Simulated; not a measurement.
Correlation energies from several functionals, in hartree. Species: Xe [Xe]; Cn [Rn] 5f14 6d10 7s2; Ra [Rn] 7s2; Si3+ [Ne] 3s1; Ne3+ [He] 2s2 2p3. Calculated with a radial shooting solver on a logarithmic mesh with Libxc functionals: non-relativistic Kohn-Sham, exchange-only B88, spin-polarised, spherical densities, point nucleus. Every spin shell is full or empty, so the densities are truly spherical. Functionals are evaluated on that one density, not self-consistently.

functional,Xe,Cn,Ra,Si3+,Ne3+
PW92,-5.1764,-12.202,-9.1803,-0.90808,-0.51003
Wigner,-2.8808,-6.0858,-4.7320,-0.54686,-0.28106
Chachiyo,-5.1091,-12.082,-9.0830,-0.89245,-0.49333
PBE,-2.9141,-7.4172,-5.4244,-0.39998,-0.19875
PBEsol,-3.2932,-8.2393,-6.0688,-0.47397,-0.24080
LYP,-2.7447,-6.2560,-4.7543,-0.45504,-0.22683
P86,-3.3060,-8.2915,-6.1061,-0.45254,-0.22198
PW91,-3.1449,-7.9217,-5.8169,-0.44515,-0.22491
AM05,-4.8268,-11.578,-8.6598,-0.81943,-0.45611
OP (B88),-2.6648,-6.1723,-4.6588,-0.44255,-0.22958
SCAN,-2.9051,-7.4734,-5.4660,-0.39825,-0.20106
r2SCAN,-2.9237,-7.4734,-5.4866,-0.40186,-0.20251
Tao-Mo,-2.8158,-7.2887,-5.3055,-0.36226,-0.17223

Cost: 5 timed runs behind this took 0.08 to 0.34 s of wall time each (median 0.21 s), on one thread (processor not recorded).
